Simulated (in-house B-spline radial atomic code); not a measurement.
Ionising the californium ion Cf⁴⁺ with different functionals

Computed with a radial B-spline atomic code at the basis-set limit: scalar-relativistic (spin-free X2C) Hamiltonian, Fermi nucleus of rms radius 5.84348 fm, spin-polarised at highest spin, spherical fractional occupations for the functionals, the average over the highest-spin determinants for Hartree-Fock. The ionisation energy is the difference of two self-consistent energies, [Rn] 5f8 → [Rn] 5f7, without Breit or QED terms; ε is the level of the shell that loses the electron (its least bound occupied spin orbital). There is no spin-orbit coupling in this Hamiltonian.

Hybrids are left out here: with spherical fractional occupations of an open shell their exact exchange keeps a self-interaction that integer-occupation calculations don't have.

```csv
method,rung,ΔSCF (eV),-ε(5f) (eV)
Hartree-Fock,Hartree-Fock,50.74,53.32
LDA VWN5,LDA,55.23,46.92
LDA PW92,LDA,55.22,46.91
LDA exchange-only,LDA,53.06,44.83
PBE,GGA,54.76,46.48
PBEsol,GGA,54.86,46.57
BLYP,GGA,54.58,46.30
RPBE,GGA,54.68,46.40
PW91,GGA,54.87,46.58
BP86,GGA,54.93,46.64
AM05,GGA,54.93,46.63
OLYP,GGA,55.06,46.75
TPSS,meta-GGA,54.39,46.14
SCAN,meta-GGA,54.15,45.98
r2SCAN,meta-GGA,53.70,45.53
M06-L,meta-GGA,53.62,45.42
revTPSS,meta-GGA,54.42,46.17
```

**Question.** How do they compare with the NIST value?

**Answer.** NIST lists 52 eV ± 1.9 (tabulated theory, ground level to ground level). Errors run from -1.16 to +3.33 eV; all lie within about twice that uncertainty, so the table can't rank the methods. Hartree-Fock also lacks correlation.

Timing: 17 timed runs behind this took 0.38 to 2.9 s of wall time each (median 0.44 s), on one thread (processor not recorded).
